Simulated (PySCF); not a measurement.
C3H6Se.
SMILES with atom numbers: `[CH2:1]1[CH2:2][Se:3][CH2:4]1` (hydrogens: H5, H6 on C1; H7, H8 on C2; H9, H10 on C4)

Theory: PBE0-D3(BJ)/def2-SVP geometry optimisation, gas phase (PySCF 2.14.0).

**Question.** List the bond lengths, angles and torsions at this level.

**Answer.** 
```json
{"bond": "C1–C2, C1–C4", "length (Å)": "1.533"}
{"bond": "C2–Se3, Se3–C4", "length (Å)": "1.978"}
{"bond": "C1–H5, C1–H6", "length (Å)": "1.102"}
{"bond": "C2–H7 and 3 like bonds", "length (Å)": "1.099"}
```

Bonds in one row agree within 0.01 Å and their mean is given. A selection of angles:
```json
{"angle": "C2–C1–C4", "degrees": "99.2"}
{"angle": "C2–C1–H5", "degrees": "115.0"}
{"angle": "C2–C1–H6", "degrees": "109.8"}
{"angle": "H5–C1–H6", "degrees": "107.8"}
{"angle": "C1–C2–Se3", "degrees": "91.3"}
{"angle": "C1–C2–H7", "degrees": "116.6"}
{"angle": "C1–C2–H8", "degrees": "113.7"}
{"angle": "Se3–C2–H7", "degrees": "114.6"}
{"angle": "Se3–C2–H8", "degrees": "110.1"}
{"angle": "H7–C2–H8", "degrees": "109.5"}
{"angle": "C2–Se3–C4", "degrees": "72.4"}
```

Torsions: C4–C1–C2–Se3 20° (synperiplanar); C1–C2–Se3–C4 -16° (synperiplanar); C2–Se3–C4–C1 16° (synperiplanar); C2–C1–C4–Se3 -20° (synperiplanar).

The 4-membered ring C1–C2–Se3–C4 has internal angles of 72.4° to 99.2°; it is puckered, 0.13 Å rms from its mean plane, widest ring torsion 20°.

Point group: Cs (tolerance 0.08 Å). Stationary, but not proved a minimum.

On Arm Neoverse N1, one thread, on a shared host, this took 68 s. These figures are those of the optimisation.
